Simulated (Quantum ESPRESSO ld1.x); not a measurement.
Results of a calculation; reference values are marked as such.
All-electron atom: Lr+ in [Rn] 5f12.5 7s2 7p1.5 (fractional occupations, a model configuration). Level of theory: scalar-relativistic Kohn-Sham, PBE, spin-unpolarised, spherical densities, point nucleus (ld1.x of Quantum ESPRESSO 7.5).

Unscreened Slater integrals over Kohn-Sham orbitals (cm^-1).

\begin{tabular}{lr}
integral & value \\ \hline
F0(7p,7p) & 50499 \\
F2(7p,7p) & 27885 \\
F0(7p,7s) & 56884 \\
G1(7p,7s) & 30657 \\
F0(7p,5f) & 65315 \\
F2(7p,5f) & 9897.0 \\
G2(7p,5f) & 2471.3 \\
G4(7p,5f) & 2215.3 \\
F0(7p,6p) & 63338 \\
F2(7p,6p) & 15321 \\
G0(7p,6p) & 2608.4 \\
G2(7p,6p) & 3639.7 \\
F0(7p,6s) & 64536 \\
G1(7p,6s) & 4794.4 \\
F0(7s,7s) & 68588 \\
F0(7s,5f) & 86918 \\
G3(7s,5f) & 4423.6 \\
F0(7s,6p) & 83131 \\
G1(7s,6p) & 9381.9 \\
F0(7s,6s) & 85375 \\
G0(7s,6s) & 3567.8 \\
F0(5f,5f) & 210870 \\
F2(5f,5f) & 105590 \\
F4(5f,5f) & 69407 \\
F6(5f,5f) & 51157 \\
F0(5f,6p) & 157930 \\
F2(5f,6p) & 66704 \\
G2(5f,6p) & 38952 \\
G4(5f,6p) & 29525 \\
F0(5f,6s) & 185330 \\
G3(5f,6s) & 54440 \\
F0(6p,6p) & 136810 \\
F2(6p,6p) & 74992 \\
F0(6p,6s) & 150400 \\
G1(6p,6s) & 90660 \\
F0(6s,6s) & 171430 \\
\end{tabular}

Derived for the open shells (J is the average intra-shell exchange parameter used in DFT+U). 5f: F4/F2 = 0.657, F6/F2 = 0.484, J = (286 F2 + 195 F4 + 250 F6)/6435 = 8784 cm^-1. 7p: J = F2/5 = 5577 cm^-1.

Cost: the calculation behind this took 1.2 s of wall time on one thread (processor not recorded).
